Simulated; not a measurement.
Values are calculated unless marked as measured or tabulated.
Q: The mean radii <r> (bohr) of the occupied orbitals of an atom or ion are listed with their occupations. Level of theory: Dirac Kohn-Sham, LB94 model potential, spin-unpolarised, spherical densities, finite nucleus; Fermi nuclear charge, rms radius of each element as measured or else 0.836 A^(1/3) + 0.57 fm (a radial shooting solver on a logarithmic mesh with Libxc functionals).

| orbital | occ. | <r> |
|---|---|---|
| 1s1/2 | 2 | 0.01343 |
| 2s1/2 | 2 | 0.05551 |
| 2p1/2 | 2 | 0.04482 |
| 2p3/2 | 4 | 0.05519 |
| 3s1/2 | 2 | 0.1435 |
| 3p1/2 | 2 | 0.1345 |
| 3p3/2 | 4 | 0.1523 |
| 3d3/2 | 4 | 0.1312 |
| 3d5/2 | 6 | 0.1365 |
| 4s1/2 | 2 | 0.2936 |
| 4p1/2 | 2 | 0.2888 |
| 4p3/2 | 4 | 0.3168 |
| 4d3/2 | 4 | 0.3042 |
| 4d5/2 | 3 | 0.3118 |

Name the element and its charge. Open shells, if any, fill j = l - 1/2 first.

A: Z = 93, neptunium, charge +50: Np50+ in [Kr] 4d7. The 1s radius gives Z: for a bare nucleus <r> = (2 gamma + 1)/(2Z) with gamma = sqrt(1 - (Z/c)^2), 0.01327 bohr for Z = 93, and screening makes it slightly larger (0.01343 here). The occupations add up to 43, and the charge is Z minus that.

Cost: the calculation behind this took 0.2 s of wall time on one thread (processor not recorded).
